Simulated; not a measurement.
Isolated molecules relaxed with PBE0-D4/def2-TZVP; ΔE leaves out vibrations. CCSD(T)/CBS is the MP2 limit (def2-TZVPP, def2-QZVPP) plus CCSD(T) − MP2 in def2-TZVPP, frozen cores. Functionals use def2-TZVPP. One conformer a species, not always the lowest.

`[OH][Al-]1([Cl])[O]C(C(F)(F)F)=CC(C(F)(F)F)=[O+]1` + `C[CH2][Al]([F])[F]` → `C[CH2][Al]([OH])[Cl]` + `FC(F)(F)C1=CC(C(F)(F)F)=[O+][Al-]([F])([F])[O]1`  (redistribution)

```
         level  ΔE (kcal/mol)
      PBE-QIDH           -2.3
  MP2/def2-SVP           -1.8
 CCSD/def2-SVP           -2.0
MP2/def2-QZVPP           -1.7
```

(1) What does CCSD(T)/CBS give? (Best estimate.)

Largest T1 diagnostic among the species: 0.015.

Answers

(1) Computed: -1.9 kcal/mol. The listed levels differ from it by -0.4, 0.1, -0.1, 0.2 kcal/mol.

Leaving LDA and LC-ωPBE aside and taking each functional with its dispersion term where it has one, the values, not all of them listed here, spread over 0.8 kcal/mol, from r2SCAN-D4 to BLYP-D4.

CCSD(T)/CBS has its own doubt, a few kJ/mol and more with outer-core shells, so smaller differences from it don't rank the levels.

Wall times of runs on species here (10 to 18 atoms): LC-wPBE/def2-TZVPP single point (3 runs), 1.8 to 2.6 s each on 4 to 11 threads, plus one NVIDIA H100 GPU for 2 of the runs; PBE0-D4/def2-TZVP vibrational analysis (2 runs), 89 s to 2.5 min each on 4 threads. They ran on AMD EPYC 7R13 or Arm Neoverse V2. The hosts were shared, and the program was a development build.
